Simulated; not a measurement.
Ligand exchange: C3H10BN + NaOH → C3H9BO + NaNH2

Species: C3H10BN `CC(C)BN`, singlet; NaOH `[OH][Na]`, singlet; C3H9BO `CC(C)BO`, singlet; NaNH2 `[NH2][Na]`, singlet. The partners trade NH2 for OH: B–NH2 and Na–OH bonds give way to B–OH and Na–NH2.

Shapes, held fixed at every level: PBE0-D4/def2-TZVP. Flexible molecules stand in one conformer, not always the lowest. Programs: an electronic-structure code. The zero-point and thermal change to 298 K, harmonic and unscaled (PBE0-D4/def2-TZVP), is -4.4 kJ/mol.

Task: Estimate ΔH(298 K) of this reaction.

Result: The highest level, CCSD(T)/def2-TZVPP, gives ΔH(298 K) = +63.1 kJ/mol; the levels span +63.1 to +67.2. The column of differences is taken from that level and isn't an error. No measured value is set beside it here. Correlated rows may include outer-core shells of Na, which these sets cover unevenly. Core time is wall time times threads, on shared x86 and Arm servers, and rough.

```tsv
level	kind	ΔH(298 K) (kJ/mol)	less CCSD(T)/def2-TZVPP	core time (sum over the molecules)
HF/def2-TZVPP	Hartree–Fock	+64.7	+1.6	–
SPW92/def2-TZVPP	LDA	+64.0	+0.9	15 s
wB97M-V/def2-TZVPP	range-separated hybrid	+63.6	+0.5	2.2 min
wB97X-V/def2-TZVPP	range-separated hybrid	+66.5	+3.4	86 s
B2PLYP/def2-TZVPP	double hybrid	+64.5	+1.4	68 s
MP2/def2-TZVPP	perturbation theory	+67.2	+4.1	–
CCSD(T)/def2-SVP	coupled cluster or CI	+64.4	+1.3	78 s
CCSD(T)/def2-TZVPP	coupled cluster or CI	+63.1	0.0	50 min
```

Time and hardware: 28 timed runs behind this (inputs of 3 to 15 atoms) needed 0.25 s to 14 min of wall time each (median 3.8 s), on 2 to 4 threads of AMD EPYC 7R13 or Arm Neoverse V1 (where recorded). For example: CCSD(T)/def2-SVP single point (4 runs), 0.25 to 9 s each; CCSD(T)/def2-TZVPP single point (4 runs), 1.1 s to 14 min each. Each time covers all that its run computed. Some hosts were shared with other jobs. The program was a development build.
